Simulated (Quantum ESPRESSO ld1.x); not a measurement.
Values are calculated unless marked as measured or tabulated.
Ac4+, configuration [Xe] 4f14 5d10 6s1 6p5 7s1 (not the ground configuration). Level of theory: Dirac Kohn-Sham, PBE, spin-unpolarised, spherical densities, point nucleus; open shells fill j = l - 1/2 first (ld1.x of Quantum ESPRESSO 7.5).

Spin-orbit splittings of the eigenvalues, e(l+1/2) - e(l-1/2), with zeta = 2 splitting/(2l+1) and mean radii in bohr:

shell  occ.  splitting (eV)  zeta (eV)  <r> j=l-1/2  <r> j=l+1/2
2p        6            3251       2168      0.04832      0.05815
3p        6           742.5      495.0       0.1455       0.1632
3d       10           153.1      61.24       0.1410       0.1463
4p        6           190.2      126.8       0.3365       0.3723
4d       10           35.25      14.10       0.3709       0.3819
4f       14           8.879      2.537       0.3760       0.3815
5p        6           42.78      28.52       0.7471       0.8264
5d       10           6.250      2.500       0.9390       0.9673
6p        5           7.967      5.311        1.709        1.888

Run time: the calculation behind this took 1.3 s on one thread (processor not recorded).
